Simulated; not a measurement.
Input (X2C-CCSD(T)/cc-pVTZ-DK):

Input:
```yaml
crystal:
  periodic: [false, false, false]
  atoms:
    - {symbol: F, position_ang: [0.02722020, -1.74167924, 0.81447315]}
    - {symbol: H, position_ang: [-0.27119513, -0.90320344, 0.48307329]}
    - {symbol: C, position_ang: [0.58424244, 1.23050143, -0.57894731]}
    - {symbol: O, position_ang: [-0.61895812, 0.56120062, -0.17895063]}
    - {symbol: H, position_ang: [1.09338188, 0.69139374, -1.38099268]}
    - {symbol: H, position_ang: [1.22890241, 1.25398798, 0.29629386]}
    - {symbol: H, position_ang: [0.37196408, 2.25360901, -0.89522092]}
    - {symbol: H, position_ang: [-1.22182479, 0.50671241, -0.92812297]}
basis:
  gaussian:
    orbitals: cc-pVTZ-DK
magnetization: {spin_polarized: false}
correlation: {method: ccsd_t, electrons: outside_noble_gas}
```

End of the output:

```
integrals: 0.42 GiB planned
933 factors; integrals over basis functions are off by at most 1.0e-3 eV
mean field: 0.47 GiB planned
mean field evaluation 1: about -5856.7151 eV, gradient 3.5e1 eV
mean field evaluation 2: about -5856.7164 eV, gradient 3.5e1 eV
mean field evaluation 4: about -5858.9098 eV, gradient 2.6e0 eV
mean field evaluation 8: about -5858.9310 eV, gradient 1.5e-4 eV
mean field evaluation 16: about -5858.9298 eV, gradient 5.7e-1 eV
mean field -5858.93097812 eV, -215.3117421200 hartree, gradient 3.3e-6 eV, S^2 0.000000; 0 other end points of the search recorded, 0 dependent functions left out
3 core orbitals not correlated
reference -5858.93097812 eV, -215.3117421200 hartree; 11, 11 occupied and 146, 146 virtual orbitals, 933 factors
second order -19.20139000 eV of doubles, -0.00000000 eV of singles
coupled cluster: 1.27 GiB planned
cycle   1  -19.28553532 eV  change   -8.4e-2 eV  update   7.2e-2
cycle   2  -19.66731951 eV  change   -3.8e-1 eV  update   1.9e-2
cycle   3  -19.73579668 eV  change   -6.8e-2 eV  update   8.2e-3
cycle   4  -19.72875489 eV  change    7.0e-3 eV  update   1.6e-3
cycle   5  -19.72948957 eV  change   -7.3e-4 eV  update   6.2e-4
cycle   6  -19.72990881 eV  change   -4.2e-4 eV  update   1.8e-4
cycle   7  -19.72982544 eV  change    8.3e-5 eV  update   7.6e-5
cycle   8  -19.72979748 eV  change    2.8e-5 eV  update   2.8e-5
cycle   9  -19.72980104 eV  change   -3.6e-6 eV  update   1.1e-5
perturbative correction -0.59788410 eV, -0.0219718353 hartree
Total energy: -5879.25866326 eV, -216.0587707700 hartree
Relativity: scalar
```
